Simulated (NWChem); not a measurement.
# CH₆AlClO; SMILES of its parts CO.[AlH2][Cl]

```xyz
10

Al     1.0989    -0.2763     0.1370
H      1.5002     0.0390     1.6576
H      2.1960    -0.2882    -1.0304
Cl    -0.6021    -1.5935    -0.0662
C     -1.0069     1.9059     0.2464
O      0.1823     1.4169    -0.4114
H     -0.7590     2.3791     1.2185
H     -1.6395     1.0149     0.4135
H     -1.5342     2.6193    -0.4158
H      0.7694     2.1472    -0.6862
```
Atoms are numbered in this order, from 1.

Computed with NWChem. Pople sets run with spherical d functions. All runs use the structure optimised with PBE-D3(BJ)/def2-SVP.

**Question.** Taking Hartree-Fock/6-311++G** as the yardstick, which of these has the fewest basis functions while keeping “dipole (D)” within 0.1 D of it: Hartree-Fock/6-31+G*; Hartree-Fock/3-21G; Hartree-Fock/STO-3G; Hartree-Fock/6-311G**; Hartree-Fock/6-31G*?

**Answer.** none of them.
```json
[
 {"level": "Hartree-Fock/STO-3G", "basis functions": "34", "dipole (D)": "6.64"},
 {"level": "Hartree-Fock/3-21G", "basis functions": "56", "dipole (D)": "7.14"},
 {"level": "Hartree-Fock/6-31G*", "basis functions": "76", "dipole (D)": "6.42"},
 {"level": "Hartree-Fock/6-31+G*", "basis functions": "92", "dipole (D)": "6.38"},
 {"level": "Hartree-Fock/6-311G**", "basis functions": "124", "dipole (D)": "6.47"},
 {"level": "Hartree-Fock/6-311++G**", "basis functions": "146", "dipole (D)": "6.26"}
]
```

The yardstick is one finite set, not the basis-set limit.
